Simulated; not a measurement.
Reactions of H6N2SSi (`N[SiH](N)S`).

Program: an electronic-structure code. Geometries: PBE0-D4/def2-TZVP. ΔE: electronic, gas phase. CCSD(T)/CBS adds triple-zeta CCSD(T) − MP2 to the extrapolated MP2 energy (def2 sets, frozen cores). This one scheme is used for every species. Functionals use def2-TZVPP. B3LYP here is the variant with VWN-RPA as its local correlation; programs differ in this. For Ga outer-core shells are correlated without core-valence functions, which leaves a few kJ/mol of doubt a bond. Scalar relativity is left out up to krypton. One conformer a species, not always the lowest.

```tsv
reaction	HF/CBS(def2) (kJ/mol)	B3LYP-D4 (kJ/mol)	MP2/CBS(def2) (kJ/mol)	PBE0-D4 (kJ/mol)
`N[SiH](N)S` + `[F][GaH][Cl]` → `N[SiH](N)[Ga]([F])[Cl]` + H₂S	59	35	51	40
`N[SiH](N)S` + SiH₄ → `N[SiH]([SiH3])S` + NH₃	92	71	80	61
`N[SiH](N)S` + CH₄ → `C[SiH](N)S` + NH₃	78	72	71	66
`N[SiH](N)S` + `N[SiH3]` → `N[SiH](N)N[SiH3]` + H₂S	-13	-11	-8	-4
```

(1) Give the CCSD(T)/CBS values in the same order. (An estimate is asked.)

Largest T1 diagnostic: 0.013, for `[F][GaH][Cl]`.

Answers

(1) The program gave: 44, 73, 69, -11 kJ/mol.

Wall times of runs on species here: CCSD(T)/def2-TZVPP single point (11 runs), 0.3 s to 17 min each. They ran on 2 to 4 threads of various AMD EPYC, Arm Neoverse and Intel Xeon processors (where recorded), plus one NVIDIA H100 GPU for one of the runs. Some shared hosts and GPUs; development build.
